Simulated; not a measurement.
Gas-phase electronic energies from the program, PBE0-D4/def2-TZVP geometries. CCSD(T)/CBS is the MP2 limit (def2-TZVPP, def2-QZVPP) plus CCSD(T) − MP2 in def2-TZVPP, frozen cores. DFT in def2-TZVPP. B3LYP here is the variant with VWN-RPA as its local correlation; programs differ in this. For Ge outer-core shells are correlated without core-valence functions, which leaves a few kJ/mol of doubt a bond. Scalar relativity is left out up to krypton. Each species was taken in one conformer, which may not be the lowest.

Reaction (ligand exchange at a Ge–C bond): `C=[C](C)[GeH3]` + `CCO` → `CC[O][GeH3]` + `C=CC`

`C=[C](C)[GeH3]`:

Z-matrix (Å, degrees):
```
C
C 1 1.496
H 1 1.093 2 111.5
H 1 1.095 2 111.1 3 -120.8
H 1 1.095 2 111.1 3 120.8
Ge 2 1.949 1 117.9 3 179.9
C 2 1.329 1 122.5 3 -0.1
H 6 1.541 2 110.2 1 59.0
H 6 1.537 2 109.5 1 179.6
H 6 1.541 2 110.2 1 -59.7
H 7 1.085 2 122.3 1 -180.0
H 7 1.089 2 121.2 1 0.0
```

`CCO`:

```xyz
9

C     0.568    0.086    0.710
C    -0.445    0.325   -0.389
O    -0.367   -0.632   -1.425
H     0.512    0.872    1.468
H     1.581    0.069    0.302
H     0.386   -0.870    1.212
H    -0.263    1.290   -0.868
H    -1.460    0.361    0.033
H    -0.512   -1.501   -1.043
```

`CC[O][GeH3]`:

Z-matrix (Å, degrees):
```
C
C 1 1.509
H 1 1.092 2 110.4
H 1 1.093 2 110.6 3 120.2
H 1 1.092 2 110.4 3 -119.7
O 2 1.412 1 109.0 3 59.8
H 2 1.101 1 109.9 3 -61.5
H 2 1.101 1 109.9 3 -178.9
Ge 6 1.779 2 118.0 1 179.7
H 9 1.542 6 109.0 2 -60.0
H 9 1.542 6 109.1 2 59.8
H 9 1.531 6 105.0 2 179.9
```

`C=CC`:

Cartesian coordinates in Å:
```
C -0.077 1.034 -0.918
C -0.217 0.430 0.253
C 0.169 -0.980 0.541
H 0.344 0.517 -1.775
H -0.378 2.065 -1.065
H -0.645 0.990 1.083
H 0.911 -1.027 1.345
H -0.694 -1.562 0.878
H 0.588 -1.467 -0.341
```

| level | ΔE (kJ/mol) |
| --- | --- |
| LDA (SPW92) | -29.2 |
| revPBE-D4 | -32.3 |
| B97M-V | -45.8 |
| B3LYP-D4 | -41.2 |
| BLYP | -45.1 |
| r2SCANh | -39.2 |
| BHLYP | -47.3 |
| CCSD/CBS(def2) | -36.8 |

What does CCSD(T)/CBS give? (Best estimate.)

The program gave: -35.0 kJ/mol. The listed levels differ from it by 5.8, 2.7, -10.8, -6.2, -10.1, -4.2, -12.3, -1.8 kJ/mol.

Largest T1 diagnostic among the species: 0.011.

At CCSD(T), def2-SVP lies −9.5 kJ/mol from the extrapolated value and def2-TZVPP −2.0 kJ/mol. The D4 term adds +3.3 kJ/mol with B3LYP and +1.7 kJ/mol with PBE0; it sums over pairs of atoms, weighted by their polarisabilities, and B3LYP, whose exchange is more repulsive, gets the larger term.

CCSD(T)/CBS has its own doubt, a few kJ/mol and more with outer-core shells, so smaller differences from it don't rank the levels.

Wall-clock times of runs on species here (9 to 12 atoms): revPBE-D4/def2-TZVPP single point (4 runs), 0.8 to 2.3 s each; PBE0-D4/def2-TZVPP single point (4 runs), 1.2 to 3.3 s each; CCSD(T)/def2-SVP single point (4 runs), 0.85 to 9.5 s each; B97M-V/def2-TZVPP single point (4 runs), 3.1 to 11 s each; PBE0-D4/def2-TZVP relaxation (4 runs), 14 to 21 s each; PBE0-D4/def2-TZVP vibrational analysis (4 runs), 38 s to 2.9 min each. They ran on 2 to 4 threads of AMD EPYC 7B13 or Arm Neoverse V1 (where recorded). Some hosts were shared, and the program was a development build.
